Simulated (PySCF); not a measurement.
# Correlation energy of Fr⁷⁵⁺ (francium, charge +75)

Starting occupation: [Ne] 3s2. Computed with PySCF 2.14 in an even-tempered Gaussian basis (17 s from 10 bohr⁻², ratio 2.6; 14 p from 13 bohr⁻², ratio 2.6; 6 d from 14 bohr⁻², ratio 2.8; 4 f from 180 bohr⁻², ratio 2.8), with X2C-1e with screened-nucleus spin-orbit coupling, Gaussian nucleus. Frozen: 1s2; 10 electrons correlated; the 46 highest virtual spinors left out.

MP2 pair energies summed by pair of shells (mhartree):

```csv
pair,energy,share (%)
3s1/2-3s1/2,-119.56,22.7
2p1/2-2p3/2,-108.79,20.7
2p3/2-2p3/2,-101.56,19.3
2p3/2-3s1/2,-52.13,9.9
2p3/2-2s1/2,-46.25,8.8
2p1/2-2s1/2,-26.44,5.0
2p1/2-2p1/2,-26.38,5.0
2p1/2-3s1/2,-21.06,4.0
2s1/2-2s1/2,-12.89,2.5
2s1/2-3s1/2,-10.62,2.0
```

Total MP2 correlation energy: -525.68 mhartree.

The virtual space was cut to 56 spinors, which keep -459.60 of the -525.68 mhartree of MP2 correlation.

| level | correlation energy (mhartree) |
| --- | --- |
| CCSD | -494.65 |
| (T) | -0.54 |
| CCSD(T) | -495.19 |

Diagnostics: T1 = 6.4e-05, largest double amplitude 0.077.

Cost of the coupled-cluster step: about 30 core-seconds, for 10 occupied and 56 virtual spinors.

Iterations:

```
Init t2, MP2 energy = -0.459604893181883
CCSD nocc = 10, nmo = 66
Init t2, MP2 energy = -0.459604893181883
Init E_corr(GCCSD) = -0.459604893181883
cycle = 1  E_corr(GCCSD) = -0.482697230995229  dE = -0.0230923378  norm(t1,t2) = 0.0169505
cycle = 2  E_corr(GCCSD) = -0.490191356638475  dE = -0.00749412564  norm(t1,t2) = 0.00638871
cycle = 3  E_corr(GCCSD) = -0.494661194899879  dE = -0.00446983826  norm(t1,t2) = 0.00243822
cycle = 4  E_corr(GCCSD) = -0.494651435342729  dE = 9.75955715e-06  norm(t1,t2) = 8.64912e-06
cycle = 5  E_corr(GCCSD) = -0.494651810442197  dE = -3.75099467e-07  norm(t1,t2) = 2.13341e-07
cycle = 6  E_corr(GCCSD) = -0.494651788108981  dE = 2.23332156e-08  norm(t1,t2) = 2.0359e-08
cycle = 7  E_corr(GCCSD) = -0.494651781676101  dE = 6.43288056e-09  norm(t1,t2) = 9.10082e-09
GCCSD converged
E(GCCSD) = -16719.40882564958  E_corr = -0.4946517816761006
```

The coupled-cluster values are those of the cut space; adding the MP2 remainder, -66.08 mhartree, estimates the full space.

At this charge the one-electron X2C treatment keeps the bare 1/r₁₂, with no two-electron picture change or Breit term. The effect here is smaller than on the frozen 1s shell.
